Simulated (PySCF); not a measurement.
A geometry optimisation on `O=[N+]([O-])c1ccccc1Br`.

Method: PBE0-D3(BJ)/def2-SVP geometry optimisation, gas phase (PySCF 2.14.0). Start geometry: GFN2-xTB. The input is one job of a driver script: a line of settings, then coordinates in Å.

Input:
```
{"job": {"xc": "PBE0", "basis": "def2-SVP", "d3": "d3bj", "grid": 1, "maxiter": 30, "shake": 0.01, "kind": "geom"}, "charge": 0, "multiplicity": 1}
O      2.983250     0.449000     0.614240
N      2.267490    -0.334140     0.026050
O      2.662090    -1.327320    -0.537150
C      0.878030    -0.109180     0.001820
C      0.032930    -1.236690    -0.187100
C     -1.341970    -1.100710    -0.187970
C     -1.902990     0.145600    -0.024130
C     -1.101230     1.271020     0.135520
C      0.266410     1.153550     0.182040
Br     1.285160     2.730340     0.353480
H      0.506400    -2.191960    -0.294000
H     -1.952020    -1.977020    -0.310830
H     -3.014240     0.267140    -0.040280
H     -1.576460     2.245290     0.260570
```

Output:
```
step   0  E = -3008.89349676  max force = 0.057265
step   1  E = -3008.89444721  max force = 0.020757
step   2  E = -3008.89483230  max force = 0.014421
step   3  E = -3008.89638259  max force = 0.013966
step   4  E = -3008.89798567  max force = 0.007234
step   5  E = -3008.89778533  max force = 0.012017
step   6  E = -3008.89878617  max force = 0.003991
step   7  E = -3008.89847850  max force = 0.008895
step   8  E = -3008.89886140  max force = 0.001951
step   9  E = -3008.89891465  max force = 0.000578
step  10  E = -3008.89892927  max force = 0.000968
step  11  E = -3008.89894950  max force = 0.000603
step  12  E = -3008.89895936  max force = 0.000832
step  13  E = -3008.89895529  max force = 0.000474
step  14  E = -3008.89896938  max force = 0.000252
optimisation converged
```

Energies in Eh; «max force» is the largest Cartesian gradient component in Eh/bohr.

Q: Give the first gradient maximum in eV/Å.

A: With 1 Eh/bohr = 51.422 eV/Å, 2.945 eV/Å.

Q: At which steps does the energy rise by more than 1e-5 Eh?

A: At steps 5 (+0.20 mEh) and 7 (+0.31 mEh).

In short: final energy -3008.89897 Eh after 14 steps; dipole 4.57 D.

Q: How long does this job take on Arm Neoverse V1, one thread (shared host)? And the peak memory of the process?

A: About 4.8 min, with 0.83 GiB resident at the peak, the Python interpreter and its libraries included.
Labels such as C1 count atoms from 1, the log's own numbers from 0.
